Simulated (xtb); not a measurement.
The xtb input:
```
$ xtb mol.xyz --gfn 2 --uhf 1 --json

# file mol.xyz
12

C     -1.42055904     0.97227624    -0.27106124
C     -0.91568814    -0.33770568    -0.67872360
C      0.32999827    -0.33321045     0.22244212
C      1.55036429     0.27980461    -0.41307696
O      0.30471634    -0.76323963     1.34950346
H     -2.01381161     1.06446793     0.61758099
H     -1.04930845     1.87029015    -0.72700981
H     -1.57598079    -1.15352340    -0.39106290
H     -0.63727068    -0.39629349    -1.72902780
H      2.25861737     0.58183032     0.35481969
H      2.02304901    -0.47646662    -1.04012550
H      1.29228233     1.12862385    -1.03868424
```

**Question.** Predict the total energy from xtb with GFN2-xTB.

**Answer.** -16.1021 Eh

**Question.** Give the partial charges in atom order at the level GFN2-xTB.

**Answer.** C1 -0.10, C2 -0.07, C3 0.24, C4 -0.14, O5 -0.36, H6 0.05, H7 0.04, H8 0.07, H9 0.06, H10 0.07, H11 0.07, H12 0.06

**Question.** Give the dipole moment at the level GFN2-xTB.

**Answer.** 3.18 D
